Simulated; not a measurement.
Dispersion coefficients C6 (hartree bohr^6) between ground-configuration atoms and ions, from the Casimir-Polder integral (3/pi) of alpha_A(iw) alpha_B(iw). Calculated with a radial shooting solver on a logarithmic mesh with Libxc functionals: non-relativistic Kohn-Sham, LDA (Slater exchange, Perdew-Wang correlation), spin-polarised, spherical densities, point nucleus; open shells are filled with parallel spins first (spin-orbit coupling, left out, can overturn this in heavy ions). Response by self-consistent Sternheimer equations with the Hartree and adiabatic LDA kernel. For heavy and open-shell atoms this level of theory can miss by tens of per cent.

C6      Ho+   Tc3+     Rn    Sg+
Ho+   704.8
Tc3+  94.85  24.36
Rn    499.0  96.30  447.5
Sg+   709.2  111.5  558.8  750.2

Static polarisabilities (bohr^3): Ho+ ([Xe] 4f11 6s1) 83.12, Tc3+ ([Kr] 4d4) 5.340, Rn ([Rn]) 35.86, Sg+ ([Rn] 5f14 6d3 7s2) 65.69. The combination rule 2 Ca Cb / ((alpha_b/alpha_a) Ca + (alpha_a/alpha_b) Cb) gives 470.3 for Rn-Ho+, against 499.0 from the integral.

Timing: 4 timed runs behind this took 1.1 to 2.8 s of wall time each, on one thread (processor not recorded).
